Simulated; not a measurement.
Reaction (hydrogenolysis of a Ga–Br bond): `C[O][Ga]([OH])[Br]` + H₂ → `C[O][GaH][OH]` + HBr

Isolated molecules relaxed with PBE0-D4/def2-TZVP; ΔE leaves out vibrations. CCSD(T)/CBS is the MP2 limit (def2-TZVPP, def2-QZVPP) plus CCSD(T) − MP2 in def2-TZVPP, frozen cores. This one scheme is used for every species. Functionals use def2-TZVPP. For Br, Ga outer-core shells are correlated without core-valence functions, which leaves a few kJ/mol of doubt a bond. Scalar relativity is left out up to krypton. Each species was taken in one conformer, which may not be the lowest.

(1) Is it downhill or uphill in electronic energy at CCSD(T)/CBS, and by how much? (Best estimate.)

(2) What do these levels give: LDA (SPW92), BLYP-D4, r2SCAN-D4, B97M-V, BHLYP-D4, ωB97M-V, B2PLYP, PBE-QIDH, BLYP, r2SCANh, MP2/def2-TZVPP, CCSD/CBS(def2)? (Best estimate.)

Largest T1 diagnostic among the species: 0.015.

Answers

(1) Computed: Uphill: ΔE = +103.6 kJ/mol.

(2) The program gave: LDA (SPW92) 88.6, BLYP-D4 99.2, r2SCAN-D4 105.3, B97M-V 92.2, BHLYP-D4 105.4, ωB97M-V 99.2, B2PLYP 100.4, PBE-QIDH 105.8, BLYP 90.4, r2SCANh 104.3, MP2/def2-TZVPP 111.6, CCSD/CBS(def2) 100.6 kJ/mol.

At CCSD(T), def2-SVP lies −4.4 kJ/mol from the extrapolated value and def2-TZVPP −0.8 kJ/mol. Leaving LDA and LC-ωPBE aside and taking each functional with its dispersion term where it has one, the values, not all of them listed here, spread over 14.0 kJ/mol, from B97M-V to r2SCAN0-D4. LDA lies −6.0 kJ/mol from PBE without D4.

Wall-clock times of runs on species here (2 to 9 atoms): BLYP-D4/def2-TZVPP single point (4 runs), 0.1 to 4.9 s each on 2 threads; PBE0-D4/def2-TZVP vibrational analysis (4 runs), 0.15 s to 9.2 min each on 2 threads, plus one NVIDIA H100 GPU for 2 of the runs. The processor was AMD EPYC 7R13 (where recorded). Some hosts and some GPUs were shared, and the program was a development build.
